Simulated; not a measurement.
Dispersion coefficients C6 (hartree bohr^6) between ground-configuration atoms and ions, from the Casimir-Polder integral (3/pi) of alpha_A(iw) alpha_B(iw). All-electron calculation, non-relativistic Kohn-Sham, LDA (Slater exchange, VWN5 correlation), spin-polarised, spherical densities, point nucleus; open shells are filled with parallel spins first. Program: a radial shooting solver on a logarithmic mesh with Libxc functionals. Response by self-consistent Sternheimer equations with the Hartree and adiabatic LDA kernel.

| C6 | Mg+ | Al2+ | Si3+ | P4+ | S5+ | Cl6+ | Ar7+ | K8+ |
|---|---|---|---|---|---|---|---|---|
| Mg+ | 125.9 |  |  |  |  |  |  |  |
| Al2+ | 62.76 | 32.57 |  |  |  |  |  |  |
| Si3+ | 36.83 | 19.63 | 12.06 |  |  |  |  |  |
| P4+ | 23.76 | 12.92 | 8.047 | 5.427 |  |  |  |  |
| S5+ | 16.34 | 9.014 | 5.678 | 3.862 | 2.768 |  |  |  |
| Cl6+ | 11.77 | 6.568 | 4.174 | 2.859 | 2.060 | 1.541 |  |  |
| Ar7+ | 8.779 | 4.947 | 3.167 | 2.182 | 1.580 | 1.187 | 0.9169 |  |
| K8+ | 6.737 | 3.826 | 2.464 | 1.706 | 1.241 | 0.9352 | 0.7248 | 0.5744 |

Static polarisabilities (bohr^3): Mg+ ([Ne] 3s1) 30.56, Al2+ ([Ne] 3s1) 12.60, Si3+ ([Ne] 3s1) 6.632, P4+ ([Ne] 3s1) 3.980, S5+ ([Ne] 3s1) 2.597, Cl6+ ([Ne] 3s1) 1.797, Ar7+ ([Ne] 3s1) 1.298, K8+ ([Ne] 3s1) 0.9705. The combination rule 2 Ca Cb / ((alpha_b/alpha_a) Ca + (alpha_a/alpha_b) Cb) gives 62.66 for Al2+-Mg+, against 62.76 from the integral.

Cost: 8 timed runs behind this needed 0.58 to 0.93 s of wall time each (median 0.75 s), on one thread (processor not recorded).
